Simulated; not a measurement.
Reaction (substitution at a C–Si bond): `C#C[Si](F)(F)Cl` + `[CH3][AlH][OH]` → `C#C[O][AlH][CH3]` + `F[SiH](F)Cl`

Isolated molecules relaxed with PBE0-D4/def2-TZVP; ΔE leaves out vibrations. CCSD(T)/CBS adds triple-zeta CCSD(T) − MP2 to the extrapolated MP2 energy (def2 sets, frozen cores). One conformer a species, not always the lowest.

```
           species  CCSD(T)/CBS(def2) energy (Eh)
 `C#C[Si](F)(F)Cl`                    -1025.29095
  `[CH3][AlH][OH]`                     -358.31021
`C#C[O][AlH][CH3]`                     -434.32296
     `F[SiH](F)Cl`                     -949.23245
```

Problem. Work out ΔE.

Solution. ΔE = (-434.32296) + (-949.23245) − (-1025.29095) − (-358.31021) = 0.04575 Eh = +1.24 eV.

Largest T1 diagnostic among the species: 0.013.

In def2-TZVPP, CCSD(T) changes the Hartree–Fock value by +0.16 eV (the triples alone add +0.01 eV) and MP2 changes it by +0.21 eV. Leaving LDA and LC-ωPBE aside and taking each functional with its dispersion term where it has one, the values, not all of them listed here, spread over 0.14 eV, from PBE-D4 to B97M-V. LDA lies −0.09 eV from PBE without D4.

Wall times of runs on species here (5 to 10 atoms): PBE-D4/def2-TZVPP single point (4 runs), 1.8 to 3.6 s each; PBE0-D4/def2-TZVP vibrational analysis (4 runs), 52 s to 3.7 min each. They ran on 2 to 4 threads of Arm Neoverse V1 or Arm Neoverse V2 (where recorded). Some hosts were shared with other jobs. The program was a development build.
